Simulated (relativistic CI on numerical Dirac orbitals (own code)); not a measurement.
# Calculated levels, Fm64+

Computed by Dirac-Coulomb-Breit CI, orbitals from a KLI potential per configuration, a model potential for QED, unscaled Slater integrals (own radial code, finite nucleus).

CI space (outside the closed core [Ar] 3d10): 4s²4p⁶, 4s²4p⁵4d, 4s²4p⁵4f, 4s4p⁶4d, 4s4p⁶4f, 4s²4p⁵5s, 4p⁶4d4f, 4p⁶4d², 4p⁵4d³, 4p⁵4d²4f, 4p⁵4d²5s, 4p⁶4f², 4p⁵4d4f², 4p⁵4f³, 4p⁵4f²5s. Double excitations out of closed p, d and f shells are left out; levels of such configurations are missing from the list, as are those of other unlisted configurations, and high levels can miss mixing partners.

| No. | Configuration | Term | J | E (10³ cm⁻¹) | % | Landé g | Lifetime (s) | jj configuration (%) |
| --- | --- | --- | --- | --- | --- | --- | --- | --- |
| 1 | 4s²4p⁶ | ¹S | 0 | 0.0 | 100 |  |  | closed (100) |
| 2 | 4s²4p⁵4d | ³P° | 0 | 1968.4 | 100 |  |  | 4p3/2^3 4d3/2 (100) |
| 3 | 4s²4p⁵4d | ³P° | 1 | 2043.3 | 64 | 1.139 | 2.84e-11 | 4p3/2^3 4d3/2 (98) |
| 4 | 4s²4p⁵4d | ³F° | 3 | 2062.2 | 55 | 1.059 | 1.83e-02 | 4p3/2^3 4d3/2 (100) |
| 5 | 4s²4p⁵4d | ³D° | 2 | 2081.6 | 53 | 1.061 | 1.68e-03 | 4p3/2^3 4d3/2 (100) |
| 6 | 4s²4p⁵4d | ³F° | 4 | 2772.6 | 100 | 1.240 | 2.55e-07 | 4p3/2^3 4d5/2 (100) |
| 7 | 4s²4p⁵4d | ¹D° | 2 | 2804.8 | 47 | 1.199 | 2.05e-07 | 4p3/2^3 4d5/2 (100) |
| 8 | 4s²4p⁵4d | ³D° | 3 | 2870.7 | 70 | 1.226 | 1.90e-07 | 4p3/2^3 4d5/2 (100) |
| 9 | 4s²4p⁵4d | ¹P° | 1 | 3091.2 | 57 | 1.000 | 3.02e-13 | 4p3/2^3 4d5/2 (97) |
| 10 | 4s²4p⁵4f | ³D | 1 | 5166.1 | 99 | 0.491 | 8.83e-13 | 4p3/2^3 4f5/2 (99) |
| 11 | 4s²4p⁵4f | ³G | 4 | 5238.1 | 55 | 1.027 | 7.45e-13 | 4p3/2^3 4f5/2 (100) |
| 12 | 4s²4p⁵4f | ³D | 2 | 5240.2 | 58 | 0.955 | 8.02e-13 | 4p3/2^3 4f5/2 (94) |
| 13 | 4s²4p⁵4f | ³F | 3 | 5280.6 | 51 | 0.993 | 7.11e-13 | 4p3/2^3 4f5/2 (100) |
| 14 | 4s²4p⁵4f | ³G | 5 | 5442.6 | 100 | 1.191 | 1.20e-12 | 4p3/2^3 4f7/2 (100) |
| 15 | 4s²4p⁵4f | ¹F | 3 | 5481.5 | 45 | 1.130 | 1.23e-12 | 4p3/2^3 4f7/2 (100) |
| 16 | 4s²4p⁵4f | ³F | 4 | 5527.8 | 71 | 1.169 | 1.16e-12 | 4p3/2^3 4f7/2 (100) |
| 17 | 4s²4p⁵4f | ¹D | 2 | 5535.1 | 64 | 0.975 | 1.41e-12 | 4p3/2^3 4f7/2 (94) |
| 18 | 4s²4p⁵4d | ³F° | 2 | 5905.0 | 74 | 0.756 | 7.84e-10 | 4p1/2 4p3/2^4 4d3/2 (100) |
| 19 | 4s²4p⁵4d | ³D° | 1 | 6144.2 | 45 | 0.831 | 5.99e-14 | 4p1/2 4p3/2^4 4d3/2 (99) |
| 20 | 4s²4p⁵4d | ³P° | 2 | 6671.5 | 46 | 1.274 | 7.74e-10 | 4p1/2 4p3/2^4 4d5/2 (100) |
| 21 | 4s²4p⁵4d | ³F° | 3 | 6703.3 | 43 | 1.101 | 6.37e-10 | 4p1/2 4p3/2^4 4d5/2 (100) |
| 22 | 4s4p⁶4d | ³D | 1 | 7531.7 | 99 | 0.489 | 6.03e-14 | 4s 4d3/2 (99) |
| 23 | 4s4p⁶4d | ³D | 2 | 7572.9 | 68 | 1.100 | 6.35e-14 | 4s 4d3/2 (99) |
| 24 | 4s4p⁶4d | ³D | 3 | 8266.0 | 98 | 1.319 | 6.60e-14 | 4s 4d5/2 (98) |
| 25 | 4s4p⁶4d | ¹D | 2 | 8370.8 | 68 | 1.043 | 6.49e-14 | 4s 4d5/2 (99) |
| 26 | 4s²4p⁵4f | ³G | 3 | 9099.0 | 73 | 0.816 | 7.37e-13 | 4p1/2 4p3/2^4 4f5/2 (100) |
| 27 | 4s²4p⁵4f | ³F | 2 | 9184.7 | 44 | 0.880 | 6.56e-13 | 4p1/2 4p3/2^4 4f5/2 (99) |
| 28 | 4s²4p⁵4f | ³D | 3 | 9350.6 | 52 | 1.194 | 7.40e-13 | 4p1/2 4p3/2^4 4f7/2 (99) |
| 29 | 4s²4p⁵4f | ³G | 4 | 9355.6 | 41 | 1.075 | 1.21e-12 | 4p1/2 4p3/2^4 4f7/2 (100) |
| 30 | 4s4p⁶4f | ³F° | 2 | 10713.2 | 100 | 0.658 | 6.24e-14 | 4s 4f5/2 (100) |
| 31 | 4s4p⁶4f | ³F° | 3 | 10736.3 | 70 | 1.048 | 6.03e-14 | 4s 4f5/2 (98) |
| 32 | 4s4p⁶4f | ³F° | 4 | 10943.4 | 100 | 1.241 | 6.20e-14 | 4s 4f7/2 (100) |
| 33 | 4s4p⁶4f | ¹F° | 3 | 10991.7 | 70 | 1.016 | 6.30e-14 | 4s 4f7/2 (98) |
| 34 | 4s²4p⁵5s | ³P° | 2 | 12201.5 | 100 | 1.490 | 2.80e-11 | 4p3/2^3 5s (100) |
| 35 | 4s²4p⁵5s | ¹P° | 1 | 12227.6 | 66 | 1.157 | 3.77e-14 | 4p3/2^3 5s (100) |
| 36 | 4p⁶4d² | ³F | 2 | 15115.6 | 70 | 0.774 |  | 4d3/2^2 (99) |
| 37 | 4p⁶4d² | ³P | 0 | 15233.7 | 65 |  |  | 4d3/2^2 (99) |
| 38 | 4p⁶4d² | ³F | 3 | 15854.5 | 100 | 1.073 |  | 4d3/2 4d5/2 (100) |
| 39 | 4p⁶4d² | ³P | 2 | 15906.5 | 50 | 1.164 |  | 4d3/2 4d5/2 (99) |
| 40 | 4p⁶4d² | ¹G | 4 | 15926.0 | 75 | 1.051 |  | 4d3/2 4d5/2 (99) |
| 41 | 4p⁶4d² | ³P | 1 | 15926.8 | 100 | 1.492 |  | 4d3/2 4d5/2 (100) |
| 42 | 4s²4p⁵5s | ³P° | 0 | 16096.2 | 100 |  | 2.68e-11 | 4p1/2 4p3/2^4 5s (100) |
| 43 | 4s²4p⁵5s | ³P° | 1 | 16108.3 | 66 | 1.320 | 1.29e-13 | 4p1/2 4p3/2^4 5s (100) |
| 44 | 4p⁶4d² | ³F | 4 | 16634.8 | 75 | 1.179 |  | 4d5/2^2 (99) |
| 45 | 4p⁶4d² | ¹D | 2 | 16679.2 | 48 | 1.198 |  | 4d5/2^2 (99) |

Energies count from the lowest computed level; ° marks odd parity; lifetimes are radiative, by E1, M1, E2, M2, E3 decay to levels of this space only; some are left blank where a channel outside the calculation adds to the decay or the decay crosses a small, uncertain gap. Filled j subshells are mostly left out of the jj labels.

The mean weight of the leading LS term, summed over parents, in these 45 levels is 71 %, and that of the leading jj configuration (from the same eigenvectors) 99 %, so jj coupling describes them better and the LS labels are nominal.

At this charge energies of transitions that change n are usually good to better than 1 %, and those within a shell (Δn = 0) to a few per cent.

LS names give the leading component of a level, which can be under half, so a name can repeat, a term be missing and a line seem to break the LS rules.

The calculation behind this took 2.1 s (wall time) on one thread of Arm Neoverse N1. The host was shared with other jobs.
